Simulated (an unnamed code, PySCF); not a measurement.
Isomers of CH3NO. Gas-phase values, no solvent. Strings in code marks are SMILES.

Quantity: electronic energy of isomers of CH3NO relative to `NC=O`, in kcal/mol.

Level 1: frozen-core CCSDT(Q)/cc-pVDZ // PBE0-D3(BJ)/def2-TZVP (unnamed code)
Level 2: B3LYP/cc-pVTZ // PBE0-D3(BJ)/def2-TZVP (unnamed code)
Level 3: PBE/cc-pVTZ // PBE0-D3(BJ)/def2-TZVP (unnamed code)
Level 4: B3LYP/6-311+G** // PBE0-D3(BJ)/def2-TZVP (PySCF)

```csv
species,level 2,level 3,level 4
`[H]/N=C\O`,15.8,15.7,16.8
```

**Question.** What does level 1 give for each?

**Answer.** 
- `[H]/N=C\O`: 13.3
